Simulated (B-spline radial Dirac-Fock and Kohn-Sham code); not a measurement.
These are calculated numbers from an atomic code on a B-spline grid; the model is Dirac-Fock densities.

**Question.** This computed X-ray form factor belongs to an atom or ion in its tabulated ground configuration. Which?

```csv
sin θ/λ (Å⁻¹),f₀
0.15,16.203
0.25,14.947
0.45,11.778
0.7,8.586
1.4,5.133
1.8,3.819
2.5,2.224
4,1.213
6,0.813
```

**Answer.** Fe⁹⁺, with 17 electrons in [Ne] 3s2 3p5. f₀ tends to the number of electrons as s goes to zero, which the first rows give only roughly, and the rate of fall reflects the nuclear charge, 26.

**Question.** This computed X-ray form factor belongs to an atom or ion in its tabulated ground configuration. Which?

```tsv
sin θ/λ (Å⁻¹)	f₀
0.1	19.935
0.35	19.230
0.45	18.751
0.5	18.475
1.4	11.755
1.6	10.399
2.5	6.630
3	5.674
3.5	4.991
```

**Answer.** Ba³⁶⁺, with 20 electrons in [Ar] 3d2. f₀ tends to the number of electrons as s goes to zero, which the first rows give only roughly, and the rate of fall reflects the nuclear charge, 56.

**Question.** This computed X-ray form factor belongs to an atom or ion in its tabulated ground configuration. Which?

| sin θ/λ (Å⁻¹) | f₀ |
| --- | --- |
| 0.1 | 7.991 |
| 0.15 | 7.980 |
| 0.9 | 7.325 |
| 1 | 7.178 |
| 1.1 | 7.021 |
| 2 | 5.337 |
| 2.5 | 4.392 |
| 3 | 3.566 |
| 3.5 | 2.899 |

**Answer.** Ru³⁶⁺, with 8 electrons in [He] 2s2 2p4. f₀ tends to the number of electrons as s goes to zero, which the first rows give only roughly, and the rate of fall reflects the nuclear charge, 44.

**Question.** This computed X-ray form factor belongs to an atom or ion in its tabulated ground configuration. Which?

| sin θ/λ (Å⁻¹) | f₀ |
| --- | --- |
| 0.15 | 9.962 |
| 0.25 | 9.896 |
| 0.35 | 9.797 |
| 0.4 | 9.736 |
| 0.6 | 9.420 |
| 0.9 | 8.758 |
| 1 | 8.497 |
| 1.8 | 6.111 |
| 2.5 | 4.214 |

**Answer.** Sr²⁸⁺, with 10 electrons in [He] 2s2 2p6. f₀ tends to the number of electrons as s goes to zero, which the first rows give only roughly, and the rate of fall reflects the nuclear charge, 38.

**Question.** This computed X-ray form factor belongs to an atom or ion in its tabulated ground configuration. Which?

| sin θ/λ (Å⁻¹) | f₀ |
| --- | --- |
| 0.1 | 26.970 |
| 0.14 | 26.941 |
| 0.26 | 26.798 |
| 0.32 | 26.694 |
| 1.32 | 22.385 |
| 1.98 | 18.058 |
| 2.96 | 12.134 |
| 3.62 | 9.295 |
| 4.43 | 7.101 |

**Answer.** U⁶⁵⁺, with 27 electrons in [Ar] 3d9. f₀ tends to the number of electrons as s goes to zero, which the first rows give only roughly, and the rate of fall reflects the nuclear charge, 92.
